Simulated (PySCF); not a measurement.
An unknown is described by computed data only.

Formula: C6H9NS.

- Triplet: lowest triplet excitation (Tamm–Dancoff): 3.41 eV [TDA wB97X-D/def2-SVPD]
- UV, first state: lowest singlet excitation: 4.90 eV (253 nm, f = 0.197) [TDDFT wB97X-D/def2-SVPD]
- NMR, other nuclei: isotropic shieldings of nuclei other than C and H, by class: 187 (1 N), 297 (1 S) ppm [GIAO B3LYP/pcSseg-1]
- Rotational structure: rotational constants A, B, C: 3.381, 1.439, 1.027 GHz [PBE0-D3(BJ)/def2-SVP]
- Polarisability: 99.0 au [wB97X-D/def2-SVPD]
- 13C NMR: chemical shifts (computed TMS as zero) by class: 165.5 (1 C), 132.2 (1 C), 115.8 (1 C), 103.1 (1 C), 42.0 (2 C) ppm [GIAO B3LYP/pcSseg-1]
- Dipole: 1.91 D [wB97X-D/def2-SVPD]
- Valence photoelectron: vertical ionisation energy: 7.14 eV [ΔSCF wB97X-D/def2-SVPD]

Electronic properties: PySCF, gas phase, density fitting. Levels stand in brackets. Geometry: PBE0-D3(BJ)/def2-SVP; no solvent, vibrations or thermal averaging. Each NMR value is the plain mean over a class of atoms that symmetry, rotation or inversion makes alike.

Task: Give a SMILES that accounts for the data.

Result: Numbering: `[CH3:1][N:2]([CH3:3])[c:4]1[cH:5][cH:6][cH:7][s:8]1`. Its formula, C6H9NS, gives 3 degrees of unsaturation: 1 ring and 2 π bonds in the structure found (Kekulé form). 6 carbons fall into 5 classes; from least to most shielded: aromatic carbon bearing nitrogen [C4] (165.5 ppm), aromatic CH carbon [C6] (132.2 ppm), aromatic CH next to a ring sulfur [C7] (115.8 ppm), aromatic CH carbon [C5] (103.1 ppm), N-methyl carbon [C1/C3] (42.0 ppm, 2 C, up to 2.3 ppm apart in this geometry). The other shieldings belong to: 187 ppm, aniline-type nitrogen [N2]; 297 ppm, thiophene-type sulfur [S8]. The first electron is taken from the HOMO, whose largest Löwdin shares are 0.26 on the aniline-type nitrogen, 0.19 on the aromatic CH next to a ring sulfur, 0.16 on an aromatic CH carbon and 0.11 on the aromatic carbon bearing nitrogen. The optimised geometry has point group C1 and is an asymmetric top. Structure: `CN(C)c1cccs1`. Computed isomers that give other values at the same levels: `CC(C)c1ccsn1` (rotational constant A: 3.927 GHz; this holds for the one conformer computed); `[H]/N=C\[C@H]1CCC(=S)C1` (rotational constant A: 3.620 GHz; this holds for the one conformer computed); `CSc1cccn1C` (rotational constant A: 3.001 GHz; this holds for the one conformer computed). The assignments are read from this structure; whether some other isomer fits the data as well wasn't checked.

Shape of the structure used: `[CH3:1][N:2]([CH3:3])[c:4]1[cH:5][cH:6][cH:7][s:8]1`: C1–N2–C4–C5 -10°.

Wall time of the runs with 17 atoms in the input: B3LYP/pcSseg-1 NMR shielding, 26 s; PBE0-D3(BJ)/def2-SVP geometry optimisation (4 runs), 69 s to 2.9 min each; TDDFT wB97X-D/def2-SVPD, 1.8 min. They ran on one thread (processor not recorded). This isn't a like-for-like benchmark.
